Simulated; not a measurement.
The americium ion Am4+, 91 electrons, occupied as [Xe] 4f14 5d10 5f5 6s1.5 6p6 6f0.5 (fractional occupations, a model configuration). Method: scalar-relativistic Kohn-Sham, r2SCAN, spin-unpolarised, spherical densities, finite nucleus; meta-GGA in the generalised Kohn-Sham scheme; Fermi nuclear charge, rms radius 5.9048 fm; computed with a radial shooting solver on a logarithmic mesh with Libxc functionals.

Unscreened Slater integrals over Kohn-Sham orbitals (cm^-1).

F0(6f,6f): 48860
F2(6f,6f): 26912
F4(6f,6f): 18260
F6(6f,6f): 13639
F0(6f,5f): 62522
F2(6f,5f): 11222
F4(6f,5f): 4627.3
F6(6f,5f): 2825.6
G0(6f,5f): 2982.3
G2(6f,5f): 3427.1
G4(6f,5f): 2697.4
G6(6f,5f): 2123.7
F0(6f,6p): 60716
F2(6f,6p): 15517
G2(6f,6p): 3415.5
G4(6f,6p): 2706.9
F0(6f,6s): 61654
G3(6f,6s): 1504.7
F0(5f,5f): 170480
F2(5f,5f): 85666
F4(5f,5f): 56151
F6(5f,5f): 41287
F0(5f,6p): 137510
F2(5f,6p): 62078
G2(5f,6p): 40128
G4(5f,6p): 30076
F0(5f,6s): 155070
G3(5f,6s): 48877
F0(6p,6p): 122420
F2(6p,6p): 67546
F0(6p,6s): 132170
G1(6p,6s): 83535
F0(6s,6s): 146150

Derived for the open shells (J is the average intra-shell exchange parameter used in DFT+U). 5f: F4/F2 = 0.655, F6/F2 = 0.482, J = (286 F2 + 195 F4 + 250 F6)/6435 = 7113 cm^-1. 6f: F4/F2 = 0.678, F6/F2 = 0.507, J = (286 F2 + 195 F4 + 250 F6)/6435 = 2279 cm^-1.

The run behind this took 0.21 s (wall time) on one thread (processor not recorded).
